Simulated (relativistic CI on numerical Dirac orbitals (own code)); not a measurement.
## One change at a time: Ts13+

Base calculation: Dirac-Coulomb-Breit CI, KLI orbitals optimised for each configuration, a model potential for QED, unscaled Slater integrals.

CI space (outside the closed core [Xe] 4f14 5d10): 5f¹⁴6s²6p⁶6d⁴, 5f¹⁴6s²6p⁶6d³7s, 5f¹⁴6s²6p⁶6d³6f, 5f¹⁴6s²6p⁵6d⁵, 5f¹⁴6s²6p⁶6d³7p, 5f¹⁴6s²6p⁶6d²7s7p, 5f¹⁴6s²6p⁶6d²6f7s, 5f¹⁴6s²6p⁶6d³6g, 5f¹⁴6s²6p⁶6d³5g, 5f¹⁴6s²6p⁶6d³7d, 5f¹⁴6s²6p⁶6d²5g7p, 5f¹⁴6s²6p⁶6d³8s, 5f¹⁴6s²6p⁶6d²5g6f, 5f¹⁴6s6p⁶6d⁵, 5f¹⁴6s²6p⁵6d⁴7s, 5f¹⁴6s²6p⁶6d³8p, 5f¹³6s²6p⁶6d⁵, 5f¹⁴6s²6p⁶6d³7f, 5f¹⁴6s²6p⁶6d²6g7p, 5f¹⁴6s²6p⁶6d³9s, 5f¹⁴6s²6p⁵6d⁴8s, 5f¹⁴6s²6p⁶6d²7s², 5f¹⁴6s²6p⁶6d6f7s², 5f¹⁴6s²6p⁶6d7s²7p, 5f¹⁴6s²6p⁶6d6g7s², 5f¹⁴6s²6p⁶6d5g7s², 5f¹⁴6s²6p⁶6d²6f², 5f¹⁴6s²6p⁶6d6f²7s, 5f¹⁴6s²6p⁶6d6f³, 5f¹⁴6s²6p⁶6d6f²7p, 5f¹⁴6s²6p⁶6d6f²6g, 5f¹⁴6s²6p⁶6d5g6f², 5f¹⁴6s²6p⁶6d²5g7s, 5f¹⁴6s²6p⁶6d5g6f7s, 5f¹⁴6s²6p⁶6d5g7s7p, 5f¹⁴6s²6p⁶6d5g6g7s, 5f¹⁴6s²6p⁶6d5g²7s, 5f¹⁴6s²6p⁶6d²7p², 5f¹⁴6s²6p⁶6d7s7p², 5f¹⁴6s²6p⁶6d6f7p², 5f¹⁴6s²6p⁶6d7p³, 5f¹⁴6s²6p⁶6d6g7p², 5f¹⁴6s²6p⁶6d5g7p². Double excitations out of closed p, d and f shells are left out; levels of such configurations are missing from the list, as are those of other unlisted configurations, and high levels can miss mixing partners. These lack a partner that the ground configuration has and come out too high: 5f¹⁴6s²6p⁶6d³7d, 5f¹⁴6s²6p⁶6d³8s, 5f¹⁴6s²6p⁵6d⁴7s, 5f¹⁴6s²6p⁶6d³8p, 5f¹⁴6s²6p⁶6d³7f.

The lowest level and the first level of each name with at least 55 % of one term (blank where a level has no safe partner in the second run):

| Level | Base (cm⁻¹) | Shift (cm⁻¹) |
| --- | --- | --- |
| 5f¹⁴6s²6p⁶6d⁴ ³P0 | 0 | 0 |
| 5f¹⁴6s²6p⁶6d⁴ ⁵D1 | 52290 | -913 |
| 5f¹⁴6s²6p⁶6d⁴ ⁵D0 | 116116 | -752 |
| 5f¹⁴6s²6p⁶6d⁴ ³H5 | 129570 | -1037 |
| 5f¹⁴6s²6p⁶6d⁴ ³G4 | 139335 | +173 |
| 5f¹⁴6s²6p⁶6d⁴ ³G5 | 195352 | -227 |
| 5f¹⁴6s²6p⁶6d⁴ ¹S0 | 217902 | +3235 |
| 5f¹⁴6s²6p⁶6d⁴ ¹G4 | 225406 | +2925 |
| 5f¹⁴6s²6p⁶6d³7s ⁵F1 | 252709 | -2894 |
| 5f¹⁴6s²6p⁶6d³7s ⁵F3 | 306953 | -3267 |
| 5f¹⁴6s²6p⁶6d³7s ³F2 | 325106 | -2212 |
| 5f¹⁴6s²6p⁶6d³7s ³P0 | 336035 | -1724 |
| 5f¹⁴6s²6p⁶6d³7s ³H6 | 392867 | -2258 |

At this charge energies of transitions that change n are usually good to better than 1 %, and those within a shell (Δn = 0) to a few per cent. Terms inside the open d or f shell come out 10 to 20 % too wide with unscaled integrals. Levels and lines within the n = 5 or 6 shells can be off by up to 10 % or somewhat more, and those that change n by about 2 %, since core polarisation is missing.

Question: One thing was changed in a second run, which moved the levels as shown. Which?
A. QED terms removed
B. Breit term removed
C. configuration mixing switched off

Answer: C. Configuration mixing switched off. Without mixing, levels that were pushed by configurations of the same parity and J return to their single-configuration places.

LS names give the leading component of a level, which can be under half, so a name can repeat, a term be missing and a line seem to break the LS rules.

Timing: of two timed runs behind this, the shorter needed 21 s of wall time and the longer 22 s, on one thread of Arm Neoverse V1. The hosts were shared, so the times are rough.
